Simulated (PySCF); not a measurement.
A mixed set of molecules. Computed with TDDFT CAM-B3LYP/def2-SVPD, vertical, gas phase, core orbitals frozen in the response in PySCF. Geometries: PBE0-D3(BJ)/def2-SVP; one conformer of each isolated species. Triplets are in the Tamm–Dancoff approximation. Atoms past krypton carry core potentials; spin–orbit coupling is left out.

Problem. Rank by computed lowest singlet excitation energy, lowest first.
A. `F[Te]F`
B. `C#CCCBr`
C. `CS[SiH2]P`
D. `[NH3]->[W](<-[C-]#[O+])(<-[C-]#[O+])(<-[C-]#[O+])(<-[C-]#[O+])<-[C-]#[O+]`
E. `O=C1CCSC1`
F. `C=[CH][Sn]([CH3])([CH]=C)[CH]=C`
G. `[O]=[Mn](=[O])(=[O])[Cl]`
H. `CN(C)C(=O)[SiH]([SiH3])[SiH3]`

Solution. A (2.19 eV), G (2.37 eV), D (2.95 eV), E (4.36 eV), H (4.89 eV), C (5.52 eV), F (6.01 eV), B (6.17 eV).

| SMILES | S1 (eV) | gap (eV) | α (au) | f (S1) | HOMO (eV) | S1 mainly |
| --- | --- | --- | --- | --- | --- | --- |
| F[Te]F | 2.19 | 6.23 | 38.3 | 0.000 | -8.26 | H→L (99%) |
| [O]=[Mn](=[O])(=[O])[Cl] | 2.37 | 6.67 | 56.1 | 0.000 | -11.28 | H-2→L/L+1 (≥69%) |
| [NH3]->[W](<-[C-]#[O+])(<-[C-]#[O+])(<-[C-]#[O+])(<-[C-]#[O+])<-[C-]#[O+] | 2.95 | 6.06 | 142.4 | 0.017 | -7.30 | H-1/H→L (≥82%) |
| O=C1CCSC1 | 4.36 | 8.31 | 67.2 | 0.000 | -8.12 | H-1→L (77%) |
| CN(C)C(=O)[SiH]([SiH3])[SiH3] | 4.89 | 8.95 | 139.7 | 0.010 | -8.42 | H→L (72%) |
| CS[SiH2]P | 5.52 | 8.98 | 91.0 | 0.003 | -8.28 | H→L (85%) |
| C=[CH][Sn]([CH3])([CH]=C)[CH]=C | 6.01 | 9.41 | 123.9 | 0.012 | -8.71 | H-1→L (48%) |
| C#CCCBr | 6.17 | 9.89 | 69.8 | 0.000 | -9.37 | H-1→L (62%) |

H and L stand for HOMO and LUMO. A slash joins orbitals within 0.01 eV of each other, whose weights are summed (≥ marks a lower bound).

- `F[Te]F`: Löwdin shares by element: HOMO tellurium 79%, fluorine 21%; LUMO tellurium 75%, fluorine 25%.
- `[O]=[Mn](=[O])(=[O])[Cl]`: for S1 the Löwdin share of manganese is at most 1% in HOMO-2 and 51% in LUMO (ligand-to-metal charge transfer by this measure).
- `[NH3]->[W](<-[C-]#[O+])(<-[C-]#[O+])(<-[C-]#[O+])(<-[C-]#[O+])<-[C-]#[O+]`: for S1 the Löwdin share of tungsten is 50% in HOMO and 17% in LUMO.
- `O=C1CCSC1`: S1 has the pattern of n→π* at C=O.
- `CN(C)C(=O)[SiH]([SiH3])[SiH3]`: Löwdin shares by element: HOMO oxygen 50%, silicon 21% or more, carbon 12% or more (atoms not listed hold the other 17%); LUMO silicon 32% or more, carbon 18% or more, oxygen 15% (atoms not listed hold the other 35%).
- `CS[SiH2]P`: Löwdin shares by element: HOMO sulfur 70%, carbon 10%, silicon 10%; LUMO sulfur 33%, silicon 19%, phosphorus 10%, carbon 9% (atoms not listed hold the other 29%).
- `C=[CH][Sn]([CH3])([CH]=C)[CH]=C`: Löwdin shares by element: HOMO carbon 56% or more (atoms not listed hold the other 44%); LUMO carbon 51% or more, tin 11% (atoms not listed hold the other 38%).
- `C#CCCBr`: Löwdin shares by element: HOMO (one of a set within 0.03 eV) carbon 46% or more, bromine 44%; LUMO bromine 53%, carbon 31% or more (atoms not listed hold the other 16%).

Run times: 8 timed runs behind this (TDDFT CAM-B3LYP/def2-SVPD; inputs of 3 to 21 atoms) took 10 s to 15 min of wall time each (median 76 s), on one thread of various AMD EPYC, Arm Neoverse and Intel Xeon processors (where recorded). Some hosts were shared with other jobs, which can slow a run.
